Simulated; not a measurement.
Total energies of Cu(en)F2 (C2H8CuF2N2) from the program at r2SCAN0-D4/def2-TZVP, gas phase (1 Eh = 27.2114 eV = 2625.5 kJ/mol). The reference geometry is relaxed at r2SCAN-D4/def2-SVP.

```xyz
15

Cu    0.226   -1.187   -1.179
N    -1.337   -0.233   -0.201
C    -0.826    0.479    0.970
C     0.525    1.102    0.602
N     1.370    0.055    0.027
H    -1.830    0.366   -0.864
H    -1.936   -1.041   -0.024
H    -1.516    1.252    1.356
H    -0.681   -0.257    1.778
H     0.373    1.876   -0.169
H     0.973    1.602    1.479
H     1.856   -0.510    0.725
H     2.067    0.350   -0.659
F     1.791   -1.549   -2.027
F    -1.057   -2.304   -1.815
```

| state | geometry | energy (Eh) |
| --- | --- | --- |
| charge 0 doublet | reference | -2030.67028 |
| charge 1 singlet | reference | -2030.33129 |
| free Cu atom (doublet) | – | -1640.42029 |
| free N atom (quartet) | – | -54.58144 |
| free C atom (triplet) | – | -37.83406 |
| free H atom (doublet) | – | -0.49987 |
| free F atom (doublet) | – | -99.72093 |

Problem. Work out the vertical ionisation energy to the singlet.

Solution. E(charge 1 singlet) − E(charge 0 doublet) = -2030.33129 − (-2030.67028) = 0.33899 Eh = 9.22 eV. For comparison, −ε of the highest occupied level of the spin that leaves is 7.37 eV at this level, 1.85 eV less.

Problem. What is the binding energy per atom against free atoms?

Solution. Atoms: 1 × (-1640.42029) + 2 × (-54.58144) + 2 × (-37.83406) + 8 × (-0.49987) + 2 × (-99.72093) = -2028.69211 Eh. Binding: -2028.69211 − (-2030.67028) = 1.97817 Eh = 53.83 eV, or 3.59 eV for each of 15 atoms (no zero-point energy, no counterpoise term).

Of two timed runs behind this (r2SCAN0-D4/def2-TZVP single point; inputs of 15 atoms), the shorter took 14 s of wall time and the longer 35 s, on 4 threads of Arm Neoverse V1. Launch command: `dft run in.yaml --threads 4 --pin off --events-out ev --progress --plain --max-ram 4787MiB`. The hosts were shared, so the times are rough. The program was a development build.
